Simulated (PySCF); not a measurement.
Bond dissociation energies of `C=CC[SiH3]` (C3H8Si)

System: `C=CC[SiH3]` (C3H8Si). Coordinates in Å; atoms count from 1 in this order:
```
C     1.6020   -1.2490    0.4442
C     1.0381   -0.0394    0.4872
C     0.1141    0.5268   -0.5401
Si   -1.6862    0.5410    0.0525
H     2.2452   -1.6050    1.2524
H     1.4419   -1.9260   -0.4013
H     1.2301    0.5962    1.3614
H     0.1564   -0.0523   -1.4773
H     0.3850    1.5681   -0.7862
H    -2.1650   -0.8563    0.2746
H    -2.5598    1.1998   -0.9678
H    -1.7986    1.2981    1.3371
```

Energies: M06-2X/def2-TZVP (PySCF, density fitting, integration grid level 3) on PBE0-D3(BJ)/def2-SVP structures. Thermal corrections: GFN2-xTB frequencies, unscaled, ideal gas at 298.15 K and 1 bar, quasi-RRHO entropy. These were taken at the GFN2-xTB minima.

| bond | r / Å | radicals | BDE(298 K) / kJ/mol | BDFE / kJ/mol | D₀ / kJ/mol | Dₑ / kJ/mol |
| --- | --- | --- | --- | --- | --- | --- |
| C3–Si4 | 1.895 | `[CH2]C=C` + SiH3• | 300 | 253 | 295 | 313 |
| C3–H | 1.103 | `C=C[CH][SiH3]` + H• | 360 | 325 | 354 | 389 |
| Si4–H | 1.494 | `C=CC[SiH2]` + H• | 377 | 342 | 371 | 395 |
| C2–C3 | 1.493 | `[CH]=C` + `[CH2][SiH3]` | 409 | 351 | 403 | 435 |
| C2–H | 1.098 | `C=[C]C[SiH3]` + H• | 440 | 401 | 433 | 472 |
| C1–H | 1.093 | `[CH]=CC[SiH3]` + H• | 461 | 425 | 455 | 491 |

Homolysis to relaxed radicals in the gas phase; the table need not hold every single bond outside rings.

Weakest of these: C3–Si4 (300 kJ/mol); strongest: C1–H (461 kJ/mol).

Note: in free energy Si4–H and C2–C3 (by 9.5 kJ/mol) differ by less than the method's error (some 10 kJ/mol), so that order is undecided; radicals beside a multiple bond are drawn in one resonance form, and their spin spreads.

Cost: the PySCF run behind this (12 atoms in its input) needed 4.8 min on one thread of Arm Neoverse V1, with a peak memory of 0.83 GiB. The host was shared with other jobs, which can slow a run.
